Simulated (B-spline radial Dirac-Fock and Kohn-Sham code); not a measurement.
Compton profile of Cm

System: neutral curium, configuration [Rn] 5f5 6d3 7s2 (an excited configuration).

These are calculated numbers from a radial atomic solver; the model is the impulse approximation on configuration-average Dirac-Fock orbitals. pz is in atomic units of momentum; subshell profiles are per electron, for a selection of subshells; open shells are spread over both j values by their weights.

```
 pz   J total   J 3p3/2   J 3d5/2   J 6d3/2   J 7s1/2
  0     13.85    0.0359    0.0239     0.449      1.63
0.1     13.48    0.0359    0.0239     0.449      1.45
0.2     12.60    0.0359    0.0239     0.449      1.03
0.3     11.65    0.0359    0.0239     0.446     0.602
0.4     10.89    0.0359    0.0239     0.438     0.300
0.5     10.35    0.0359    0.0239     0.420     0.143
0.6     9.919    0.0359    0.0239     0.391    0.0823
0.8     9.106    0.0359    0.0239     0.311    0.0661
  1     8.237    0.0359    0.0239     0.224    0.0599
1.2     7.412    0.0359    0.0239     0.150    0.0425
1.4     6.724    0.0359    0.0239    0.0941    0.0253
1.6     6.191    0.0359    0.0239    0.0565    0.0137
1.8     5.785    0.0359    0.0239    0.0329   0.00779
  2     5.465    0.0359    0.0239    0.0192   0.00546
2.5     4.814    0.0358    0.0239   0.00733   0.00480
  3     4.198    0.0357    0.0239   0.00626   0.00395
  4     3.123    0.0353    0.0239   0.00499   0.00126
  5     2.469    0.0345    0.0239   0.00236  0.000559
  7     1.824    0.0315    0.0236  0.000495  0.000403
 10     1.155    0.0238    0.0224  0.000384  7.65e-05
 15    0.5750    0.0103    0.0175  6.75e-05  4.61e-05
 20    0.3311   0.00343    0.0112  3.31e-05  1.02e-05
 30    0.1349   0.00156   0.00330  2.02e-05  5.61e-06
 40   0.06555   0.00131  0.000857  6.48e-06  2.01e-06
 60   0.02173  0.000413  6.99e-05    < 1e-6    < 1e-6
100  0.005284  3.35e-05  1.46e-06    < 1e-6    < 1e-6
```

J(0) = 13.85. The 7s1/2 subshell gives the largest part, 24 %.

Mean momentum ⟨p⟩ by subshell (a.u.): 1s1/2 121, 2s1/2 43.0, 2p1/2 55.5, 2p3/2 43.5, 3s1/2 21.1, 3p1/2 25.1, 3p3/2 21.5, 3d3/2 25.8, 3d5/2 24.8, 4s1/2 11.3, 4p1/2 12.8, 4p3/2 11.3, 4d3/2 12.7, 4d5/2 12.3, 4f5/2 13.5, 4f7/2 13.3, 5s1/2 5.78, 5p1/2 6.23, 5p3/2 5.53, 5d3/2 5.67, 5d5/2 5.47, 5f5/2 4.56, 5f7/2 4.46, 6s1/2 2.54, 6p1/2 2.58, 6p3/2 2.17, 6d3/2 1.61, 6d5/2 1.51, 7s1/2 0.699.
